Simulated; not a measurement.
Reaction (silylene formation by 1,1-elimination): `O[Si@H](F)C[Si@H](O)F` → `OC[SiH](O)F` + `F[SiH]`

Calculated with an electronic-structure code (gas phase, PBE0-D4/def2-TZVP geometries, no zero-point term in ΔE). CBS: MP2 limit from def2 TZ/QZ plus the TZ coupled-cluster correction, frozen cores. This one scheme is used for every species. Functionals use def2-TZVPP. One conformer a species, not always the lowest.

Problem. Is it downhill or uphill in electronic energy at CCSD(T)/CBS, and by how much? (An estimate is asked.)

Solution. The program gave: Uphill: ΔE = +464.9 kJ/mol.

Problem. What do these levels give: PBE-D4, r2SCAN-D4, PBE0-D4, ωB97M-V, B2PLYP, PBE, r2SCAN, SCS-MP2/def2-TZVPP, CCSD(T)/def2-TZVPP, HF/def2-QZVPP, MP2/CBS(def2), CCSD/CBS(def2)? (An estimate is asked.)

Solution. The calculation gave: PBE-D4 443.7, r2SCAN-D4 482.1, PBE0-D4 465.4, ωB97M-V 454.8, B2PLYP 451.9, PBE 432.0, r2SCAN 478.9, SCS-MP2/def2-TZVPP 464.6, CCSD(T)/def2-TZVPP 457.3, HF/def2-QZVPP 447.7, MP2/CBS(def2) 492.2, CCSD/CBS(def2) 462.3 kJ/mol.

Largest T1 diagnostic among the species: 0.015.

From PBE to PBE0 (25 % exact exchange), in def2-TZVPP and without D4, ΔE moves by +23.2 kJ/mol. The D4 term adds +18.7 kJ/mol with B3LYP and +10.3 kJ/mol with PBE0; it sums over pairs of atoms, weighted by their polarisabilities, and B3LYP, whose exchange is more repulsive, gets the larger term. In def2-TZVPP, CCSD(T) changes the Hartree–Fock value by +9.8 kJ/mol (the triples alone add +2.5 kJ/mol) and MP2 changes it by +37.2 kJ/mol.

B3LYP here is the variant with VWN-RPA as its local correlation; programs differ in this.

Wall times of runs on species here (3 to 13 atoms): PBE0-D4/def2-TZVPP single point (3 runs), 0.4 to 2.7 s each on 2 to 4 threads, plus one NVIDIA H100 GPU for one of the runs; PBE0-D4/def2-TZVP vibrational analysis (2 runs), 3.7 to 91 s each on 2 to 4 threads. They ran on AMD EPYC 7R13 or Arm Neoverse V1 (where recorded). Some hosts and some GPUs were shared with other jobs. The program was a development build.
